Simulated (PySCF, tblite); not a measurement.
Isomers of C6H8O3, one GFN2-xTB conformer each. Single-point energies are computed at PBE0/pcSseg-1 (PySCF, gas phase, no added dispersion term), electronic only.

```csv
SMILES,GFN2-xTB relative energy (kcal/mol)
C=C(OCC)C(=O)C=O,51.5
O=CO[C@@H]1CCCC1=O,0.0
```

Conformers: `[CH2:1]=[C:2]([O:3][CH2:4][CH3:5])[C:6](=[O:7])[CH:8]=[O:9]` with C1–C2–O3–C4 3°, C2–O3–C4–C5 178°, C1–C2–C6–O7 9°, C2–C6–C8–O9 86°; `[O:1]=[CH:2][O:3][C@@H:4]1[CH2:5][CH2:6][CH2:7][C:8]1=[O:9]` with O1–C2–O3–C4 2°, C2–O3–C4–C5 -129°, O3–C4–C5–C6 -154°, C4–C5–C6–C7 39°, C5–C6–C7–C8 -29°, C6–C7–C8–O9 -172°.

What does PBE0/pcSseg-1 give for the same structures?

```json
{"SMILES": "O=CO[C@@H]1CCCC1=O", "PBE0/pcSseg-1 E (Eh)": "-458.56661", "PBE0/pcSseg-1 (kcal/mol)": "0.0", "GFN2-xTB (kcal/mol)": "0.0", "point group": "C1"}
{"SMILES": "C=C(OCC)C(=O)C=O", "PBE0/pcSseg-1 E (Eh)": "-458.49652", "PBE0/pcSseg-1 (kcal/mol)": "44.0", "GFN2-xTB (kcal/mol)": "51.5", "point group": "C1"}
```

Both levels put the same isomer lowest. As drawn, the lower has a C(=O)–O unit, which the higher lacks; the higher has a C=C bond outside aromatic rings, which the lower lacks.

Which frontier levels, dipoles and rotational constants go with these structures?

| SMILES | HOMO (eV, PBE0/pcSseg-1) | LUMO (eV) | dipole (D) | A, B, C (MHz) |
| --- | --- | --- | --- | --- |
| O=CO[C@@H]1CCCC1=O | -7.38 | -0.98 | 4.05 | 2978, 1209, 970.7 |
| C=C(OCC)C(=O)C=O | -7.17 | -2.08 | 4.47 | 2370, 1179, 825.5 |

What happens when harmonic zero-point energies from GFN2-xTB frequencies are added?

| SMILES | ZPE (kcal/mol) | electronic (kcal/mol) | with ZPE (kcal/mol) |
| --- | --- | --- | --- |
| O=CO[C@@H]1CCCC1=O | 83.1 | 0.0 | 0.0 |
| C=C(OCC)C(=O)C=O | 79.8 | 44.0 | 40.7 |

The zero-point energies span 3.3 kcal/mol. The order is unchanged.

Wall time of the runs with 17 atoms in the input: PBE0/pcSseg-1 NMR shielding in PySCF (2 runs), 38 to 58 s each. They ran on one thread of Arm Neoverse N1 or Arm Neoverse V2. The times give a sense of scale. The hosts were shared, so the times are rough.
